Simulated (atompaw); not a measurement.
**Before and after: PAW (atompaw) potential for Es**

```
Element                 : Es
Generator               : atompaw 4.2.0.5
Type                    : PAW
Functional              : LDA (PW92)
Relativity              : scalar-relativistic
Frozen core             : [Xe] 4f14 5d10
Valence charge          : 21
Reference configuration : 5f11 6s2 6p6 6d0 7s1 7p0 (charge +1)
Partial waves           : 6s (bound): rc 2.40 bohr; 7s (bound): rc 3.00 bohr; 6p (bound): rc 1.75 bohr; 7p (bound, empty): rc 3.00 bohr; 6d (bound, empty): rc 3.00 bohr; 6d channel at 1.25 Ry: rc 3.00 bohr; 5f (bound): rc 1.15 bohr; 5f channel at 3.75 Ry: rc 1.15 bohr
Local potential         : bessel scheme, radius 2.45 bohr
Core correction         : smooth core density matched at 2.20 bohr
Augmentation charge     : sinc compensation charge, radius 3.00 bohr; PAW radius 3.00 bohr; waves and projectors: custom rrkj vanderbiltortho
```

Change: all radii scaled by about 0.92 (s 2.22, p 1.62, d 2.76, f 1.06 bohr); local potential bessel scheme, radius 2.26 bohr; augmentation sinc compensation charge, radius 2.76 bohr; PAW radius 2.76 bohr; waves and projectors: custom rrkj vanderbiltortho; core correction smooth core density matched at 2.02 bohr.

Cutoffs: the cutoffs (Ry, on a coarse ladder) from which the occupation-weighted sum of valence levels, in a spherical-Bessel basis at the reference potential, stays within 10 and 1 mRy of its value at 400 Ry; they do not see the model core or the augmentation charge, which bear on the density cutoff.

**Question.** What does the change do?

**Answer.** The potential gets harder (160 Ry and 230 Ry → 180 Ry and 300 Ry); neither file shows a bound ghost. A smaller radius makes the pseudo-wave follow the all-electron one further in, where it bends more sharply, so more plane waves are needed.

```csv
quantity,base,changed
"cutoff, loose",160 Ry,180 Ry
"cutoff, tight",230 Ry,300 Ry
loose cutoff by channel (10 mRy a level),"s 8 Ry, p 18 Ry, f 100 Ry","s 10 Ry, p 18 Ry, f 110 Ry"
bound ghosts,none,none
lowest overlap eigenvalue by channel,"s 0.45, p 0.50, d 0.30, f 1.00","s 0.44, p 0.01, d 0.46, f 1.00"
```

 The cutoffs see the waves, projectors and local potential, not the compensation charge or the core.

Two timed runs behind this needed 12 s of wall time each, on one thread (processor not recorded).
